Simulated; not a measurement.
Results of a calculation; reference values are marked as such.
Spin polarisation of the 7s1 shell in the actinium ion Ac2+. Start: [Rn] 7s(up 0.5, down 0.5); electrons of 7s are moved from spin down to spin up, other shells keep equal spins. Code: a radial shooting solver on a logarithmic mesh with Libxc functionals. Model: non-relativistic Kohn-Sham, r2SCAN, spin-polarised, spherical densities, point nucleus; meta-GGA in the generalised Kohn-Sham scheme.

| moment (Bohr magnetons) | E - E(0) (eV) | e(7s up) (eV) | e(7s down) (eV) | 6p down minus up (eV) | 6s down minus up (eV) |
|---|---|---|---|---|---|
| 0 | 0.000 | -13.080 | -13.080 | 0.000 | 0.000 |
| 0.25 | -0.027 | -13.277 | -12.847 | 0.018 | 0.019 |
| 0.5 | -0.108 | -13.444 | -12.563 | 0.037 | 0.039 |
| 0.75 | -0.250 | -13.582 | -12.209 | 0.059 | 0.058 |

At moment 0.75 the spin-polarisation energy is -0.250 eV and the 7s exchange splitting 1.373 eV, that is 1.831 eV per Bohr magneton; E = -I m^2/4 would give I = 1.776 eV.

Cost: 5 timed runs behind this took 0.34 to 0.59 s of wall time each (median 0.39 s), on one thread (processor not recorded).
